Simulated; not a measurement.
Tl21+, 60 electrons, occupied as [Kr] 4d10 4f13 5s1. All-electron calculation, Dirac Kohn-Sham, RPBE, spin-unpolarised, spherical densities, point nucleus; open shells fill j = l - 1/2 first. Program: a radial shooting solver on a logarithmic mesh with Libxc functionals.

Normalised radial functions P(r) = r R(r) (large component), r in bohr:

r          4f5/2   4f7/2
0.002346  0.0000  0.0000
0.003055  0.0000  0.0000
0.003977  0.0000  0.0000
0.005179  0.0000  0.0000
0.006798  0.0001  0.0000
0.008852  0.0001  0.0001
0.01153   0.0003  0.0003
0.01501   0.0008  0.0007
0.01954   0.0021  0.0018
0.02545   0.0052  0.0046
0.0334    0.0129  0.0116
0.04349   0.0300  0.0275
0.05664   0.0669  0.0624
0.07375   0.1409  0.1333
0.09603   0.2769  0.2648
0.125     0.4999  0.4827
0.1641    0.8248  0.8035
0.2137    1.1848  1.1632
0.2783    1.4780  1.4618
0.3624    1.5694  1.5639
0.4718    1.3899  1.3959
0.6193    0.9865  0.9995
0.8064    0.5432  0.5558
1.05      0.2125  0.2198
1.367     0.0525  0.0550
1.78      0.0069  0.0074
2.318     0.0004  0.0004

4f5/2: eigenvalue -616.37 eV, 0 radial nodes, <r> = 0.434 bohr, 90 % of the charge inside 0.676 bohr. 4f7/2: eigenvalue -611.22 eV, 0 radial nodes, <r> = 0.439 bohr, 90 % of the charge inside 0.683 bohr.

The calculation behind this needed 0.13 s (wall time) on one thread (processor not recorded).
